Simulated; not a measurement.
All-electron atom: Ge in [Ar] 3d10 4s2 4p2. Calculated with a radial shooting solver on a logarithmic mesh with Libxc functionals: scalar-relativistic Kohn-Sham, PBE, spin-polarised, spherical densities, finite nucleus; open shells are filled with parallel spins first; Fermi nuclear charge, rms radius 4.0742 fm.

Radial electron density D(r) = 4 pi r^2 rho(r):

r (bohr)  D(r) (e/bohr)   spin D(r)
0.002743          2.072  -0.0000512
0.003629          3.374  -0.0000821
0.004802          5.394   -0.000128
0.006303          8.316   -0.000187
0.00834           12.58   -0.000256
0.01104           18.27   -0.000296
0.0146            25.10   -0.000201
0.01932           32.12    0.000285
0.02556           37.54     0.00170
0.03382           39.32     0.00500
0.04475           36.82      0.0115
0.05921           32.71      0.0221
0.07772           32.29      0.0345
0.1028            38.34      0.0420
0.1361            45.27      0.0323
0.18              42.71     0.00380
0.2382            30.60     -0.0146
0.3152            22.83      0.0169
0.417             26.15      0.0735
0.5517            28.47      0.0629
0.73              20.95    -0.00841
0.9582            10.79      0.0262
1.268             4.722       0.280
1.678             2.724       0.634
2.22              1.901       0.808
2.937             1.088       0.644
3.886            0.4358       0.324
5.141            0.1178       0.103
6.803           0.02045      0.0196
9.001          0.001858     0.00184

D(r) has 3 maxima, at r = 0.0328, 0.149, 0.518 bohr, and minima at 0.0695, 0.325 bohr, inside which lie 2.08, 10.95 electrons.

Timing: the run behind this took 0.19 s on one thread (processor not recorded).
